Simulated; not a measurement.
Effect of the nuclear size on the lawrencium ion Lr3+, [Rn] 5f14. Method: Dirac Kohn-Sham, relativistic LDA (MacDonald-Vosko exchange, VWN5 correlation), spin-unpolarised, spherical densities, finite nucleus; Fermi nuclear charge, rms radius 5.95 fm; computed with a radial shooting solver on a logarithmic mesh with Libxc functionals. The rms radius is varied about that value; shifts are against it.

[
 {"rms radius (fm)": "5.0605", "total energy shift (eV)": "-296", "density at nucleus (e/bohr^3)": "1.738e+07", "1s1/2 shift (meV)": "-110000", "2s1/2 shift (meV)": "-20900", "5p1/2 shift (meV)": "-45.4", "6s1/2 shift (meV)": "-80.8", "6p1/2 shift (meV)": "-7.13", "5f7/2 shift (meV)": "5.91", "7s1/2 (empty) shift (meV)": "-13.1"},
 {"rms radius (fm)": "5.7681", "total energy shift (eV)": "-60.7", "density at nucleus (e/bohr^3)": "1.577e+07", "1s1/2 shift (meV)": "-22400", "2s1/2 shift (meV)": "-4280", "5p1/2 shift (meV)": "-9.33", "6s1/2 shift (meV)": "-16.5", "6p1/2 shift (meV)": "-1.46", "5f7/2 shift (meV)": "1.21", "7s1/2 (empty) shift (meV)": "-2.68"},
 {"rms radius (fm)": "5.9465", "total energy shift (eV)": "0", "density at nucleus (e/bohr^3)": "1.542e+07", "1s1/2 shift (meV)": "0.000", "2s1/2 shift (meV)": "0.000", "5p1/2 shift (meV)": "0.000", "6s1/2 shift (meV)": "0.000", "6p1/2 shift (meV)": "0.000", "5f7/2 shift (meV)": "0.000", "7s1/2 (empty) shift (meV)": "0.000"},
 {"rms radius (fm)": "6.4103", "total energy shift (eV)": "160", "density at nucleus (e/bohr^3)": "1.458e+07", "1s1/2 shift (meV)": "59200", "2s1/2 shift (meV)": "11300", "5p1/2 shift (meV)": "24.7", "6s1/2 shift (meV)": "43.5", "6p1/2 shift (meV)": "3.87", "5f7/2 shift (meV)": "-3.19", "7s1/2 (empty) shift (meV)": "7.07"},
 {"rms radius (fm)": "6.7968", "total energy shift (eV)": "296", "density at nucleus (e/bohr^3)": "1.396e+07", "1s1/2 shift (meV)": "109000", "2s1/2 shift (meV)": "20800", "5p1/2 shift (meV)": "45.7", "6s1/2 shift (meV)": "80.4", "6p1/2 shift (meV)": "7.16", "5f7/2 shift (meV)": "-5.90", "7s1/2 (empty) shift (meV)": "13.1"}
]

Slopes of the eigenvalues against <r^2> in GHz/fm^2, as finite differences over the two radii next to the reference (eigenvalue slopes, not the field-shift constants of lines): 1s1/2 2520000, 2s1/2 481000, 5p1/2 1050, 6s1/2 1860, 6p1/2 165, 5f7/2 -136, 7s1/2 (empty) 301.

Time and hardware: 5 timed runs behind this took 0.28 s of wall time each, on one thread (processor not recorded).
